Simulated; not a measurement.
Results of a calculation; reference values are marked as such.
The radium ion Ra2+, configuration [Hg] 6p5 7p1 (not the ground configuration). Level of theory: Dirac Kohn-Sham, RPBE, spin-unpolarised, spherical densities, point nucleus; open shells fill j = l - 1/2 first (a radial shooting solver on a logarithmic mesh with Libxc functionals).

Spin-orbit splittings of the eigenvalues, e(l+1/2) - e(l-1/2), with zeta = 2 splitting/(2l+1) and mean radii in bohr:

shell	occ.	splitting (eV)	zeta (eV)	<r> j=l-1/2	<r> j=l+1/2
2p	6	3076	2051	0.04921	0.05890
3p	6	700.4	466.9	0.1480	0.1655
3d	10	145.1	58.06	0.1431	0.1484
4p	6	178.3	118.9	0.3429	0.3785
4d	10	33.10	13.24	0.3778	0.3888
4f	14	8.230	2.351	0.3850	0.3906
5p	6	39.07	26.05	0.7681	0.8491
5d	10	5.560	2.224	0.9775	1.008
6p	5	6.135	4.090	1.859	2.075
7p	1	1.022	0.6811	4.499	4.896

The run behind this took 0.26 s of wall time on one thread (processor not recorded).
